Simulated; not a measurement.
Po IV, 81 electrons, occupied as [Hg] 6p1.

Calculated with a radial shooting solver on a logarithmic mesh with Libxc functionals: scalar-relativistic Kohn-Sham, r2SCAN, spin-polarised, spherical densities, finite nucleus; open shells are filled with parallel spins first (spin-orbit coupling, left out, can overturn this in heavy ions); meta-GGA in the generalised Kohn-Sham scheme; Fermi nuclear charge, rms radius 5.5628 fm.

Energy parts (eV):
total: -603716.52
kinetic: 686752.26
electron-nucleus: -1508106.77
Hartree: 228590.60
exchange-correlation: -10952.61

Orbitals (lengths in bohr, moments of r in powers of bohr; r(max) is where P^2 peaks):
| orbital | occ. | eigenvalue (eV) | r(max) | <1/r> | <r^2> | <r^4> |
|---|---|---|---|---|---|---|
| 1s up | 1 | -93352.80 | 0.009479 | 105.2 | 0.0003357 | 3.139e-07 |
| 1s down | 1 | -93352.76 | 0.009479 | 105.2 | 0.0003357 | 3.139e-07 |
| 2s up | 1 | -16904.67 | 0.05523 | 24.75 | 0.005074 | 0.00004481 |
| 2s down | 1 | -16904.67 | 0.05523 | 24.75 | 0.005074 | 0.00004481 |
| 2p up | 3 | -14425.62 | 0.04622 | 21.54 | 0.004360 | 0.00003782 |
| 2p down | 3 | -14425.60 | 0.04622 | 21.54 | 0.004360 | 0.00003782 |
| 3s up | 1 | -4137.562 | 0.1557 | 9.177 | 0.03253 | 0.001596 |
| 3s down | 1 | -4137.551 | 0.1557 | 9.177 | 0.03253 | 0.001596 |
| 3p up | 3 | -3428.855 | 0.1564 | 8.250 | 0.03392 | 0.001804 |
| 3p down | 3 | -3428.840 | 0.1564 | 8.250 | 0.03392 | 0.001804 |
| 3d up | 5 | -2725.499 | 0.1277 | 7.716 | 0.02816 | 0.001389 |
| 3d down | 5 | -2725.484 | 0.1277 | 7.716 | 0.02816 | 0.001389 |
| 4s up | 1 | -992.2322 | 0.3495 | 3.956 | 0.1544 | 0.03424 |
| 4s down | 1 | -992.2025 | 0.3495 | 3.956 | 0.1544 | 0.03424 |
| 4p up | 3 | -759.1091 | 0.3694 | 3.548 | 0.1772 | 0.04614 |
| 4p down | 3 | -759.0790 | 0.3694 | 3.548 | 0.1772 | 0.04613 |
| 4d up | 5 | -494.3952 | 0.3748 | 3.193 | 0.1977 | 0.06119 |
| 4d down | 5 | -494.3604 | 0.3748 | 3.193 | 0.1977 | 0.06118 |
| 4f up | 7 | -204.3569 | 0.3355 | 2.813 | 0.2191 | 0.09164 |
| 4f down | 7 | -204.3163 | 0.3355 | 2.813 | 0.2190 | 0.09160 |
| 5s up | 1 | -204.2114 | 0.7541 | 1.685 | 0.7375 | 0.7773 |
| 5s down | 1 | -204.1163 | 0.7542 | 1.684 | 0.7380 | 0.7781 |
| 5p up | 3 | -137.9161 | 0.8394 | 1.451 | 0.9559 | 1.344 |
| 5p down | 3 | -137.8554 | 0.8396 | 1.450 | 0.9557 | 1.341 |
| 5d up | 5 | -63.0754 | 0.9948 | 1.125 | 1.558 | 3.939 |
| 5d down | 5 | -62.9163 | 0.9945 | 1.129 | 1.540 | 3.809 |
| 6s up | 1 | -44.5654 | 1.754 | 0.6633 | 4.209 | 25.51 |
| 6s down | 1 | -43.2992 | 1.736 | 0.6753 | 4.095 | 24.17 |
| 6p up | 1 | -30.5253 | 2.111 | 0.5397 | 6.148 | 54.71 |
| 6p down | 0 | -28.8377 | 2.093 | 0.5478 | 6.020 | 52.57 |

The highest occupied level is 6p up at -30.525 eV. For comparison, the ionisation energy in NIST's Atomic Spectra Database is 36 eV (theoretical). In exact Kohn-Sham theory the highest level is minus the ionisation energy, but local and semilocal functionals leave it too shallow, through self-interaction and a potential that decays too fast; potentials with the right tail come closer. The density falls to 0.001 e/bohr^3 at r = 3.67 bohr. The electron density at the nucleus is 3.487e+06 e/bohr^3 (large components only). Spin moment in Bohr magnetons: 1. The spin density at the nucleus is -20.44 e/bohr^3 (1s -0.85, 2s 0.38, 3s 0.50, 4s 0.44, 5s 2.17, 6s -23.08).

Run time: the run behind this took 0.35 s of wall time on one thread (processor not recorded).
